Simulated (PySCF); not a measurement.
# ¹⁵N chemical shifts

- NMR shieldings at PBE0/pcSseg-1/GIAO
- GFN2-xTB geometry
- program: PySCF
- fast rotation and ring inversion assumed for equivalent nuclei, no relativistic terms, one conformer, gas phase

Shieldings were converted by a linear fit to measured shifts: ¹⁵N: δ = -148.07 − 0.921σ (rms 6.3 ppm, 71 shifts vs CH3NO2, solution or neat liquid). A few per cent of atoms miss by over 2 rms, more outside the fitted compound classes.

Problem. Give the ¹⁵N shifts of `Clc1n[nH]c2ccccc12`, `C[C@@H]1CCC[C@@H]1CC#N`, `CC(C)N[SiH2]c1ccco1`, `C=C(O[SiH2]O)N1CCCC1`, `C=C(CC)[C@@H]1N=C1CC`.

Solution. 
| compound | environment | δ (ppm) |
| --- | --- | --- |
| [Cl:1][c:2]1[n:3][nH:4][c:5]2[cH:6][cH:7][cH:8][cH:9][c:10]12 | N3: pyridine-type nitrogen of an azole | -77.2 |
| [Cl:1][c:2]1[n:3][nH:4][c:5]2[cH:6][cH:7][cH:8][cH:9][c:10]12 | N4: pyrrole-type ring nitrogen | -218.2 |
| C[C@@H]1CCC[C@@H]1CC#N | nitrile nitrogen | -119.8 |
| CC(C)N[SiH2]c1ccco1 | nitrogen bonded to C, Si, H | -345.6 |
| C=C(O[SiH2]O)N1CCCC1 | enamine nitrogen | -307.0 |
| C=C(CC)[C@@H]1N=C1CC | imine nitrogen | -91.4 |

Problem. Order these by ¹⁵N shift, lowest first.
A. COC1=CC=C(N(C)C)[SiH2]1
B. C=N[SiH2][Si@H](OC)C(=O)OC
C. [SiH3]N[SiH2]N[SiH3]
D. CC(=O)N[SiH]1CCOCC1
E. [H]/N=C\[C@@H]1CC[C@@H]2C[C@@H]2C1
F. O=C1CCCN1C1C[SiH2]C1

Solution. C (-387.6 ppm, nitrogen bonded to 2 Si, H), A (-320.7 ppm, enamine nitrogen), D (-273.5 ppm, amide-type nitrogen), F (-249.4 ppm, amide-type nitrogen), E (-69.0 ppm, imine nitrogen), B (-18.4 ppm, imine nitrogen).

Cost: 11 timed runs behind this (PBE0/pcSseg-1 NMR shielding; inputs of 15 to 23 atoms) took 16 s to 2.9 min of wall time each (median 72 s), on one thread of various Arm Neoverse and Intel Xeon processors (where recorded). Some hosts were shared with other jobs.
